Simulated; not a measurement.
GeC₆⁺, relaxed as a doublet with UKS PBE0-D4/def2-SVP, starting from the GFN1-xTB geometry. Force threshold 0.02 eV/Å.

Another isomer (doublet) lies 1.03 eV lower at PBE0-D4/def2-TZVP; other spin states weren't run for this one.

Start:

```xyz
7

Ge    0.298    3.035    2.506
C    -0.061   -0.385   -0.354
C    -0.725   -1.596   -0.675
C    -0.178   -2.252   -1.792
C     0.453   -1.027   -1.510
C     0.059    0.634    0.513
C     0.154    1.590    1.311
```

Question: Estimate the energy that the relaxation releases and the steps that it takes.

Answer: 0.09 eV, in 7 steps; 17 s on 4 threads of Arm Neoverse V1 on a shared host. No frequencies were taken in this run, so the end may be a saddle point.

Question: Does the start keep its bonding and symmetry?

Answer: By distances, no bond broke or formed. The bond that changes most is C3–C5, from 1.55 to 1.50 Å (atoms count from 1). Point group Cs at the start, Cs at the end, both within 0.05 Å.

Question: Predict the relaxed structure.

Answer: 
```xyz
7

Ge    0.304    3.035    2.511
C    -0.052   -0.389   -0.340
C    -0.717   -1.576   -0.696
C    -0.165   -2.299   -1.811
C     0.424   -1.023   -1.502
C     0.055    0.646    0.522
C     0.152    1.605    1.317
```
Bond lengths: 7 × C–C 1.25 to 1.50 Å; 1 × C–Ge 1.87 Å.
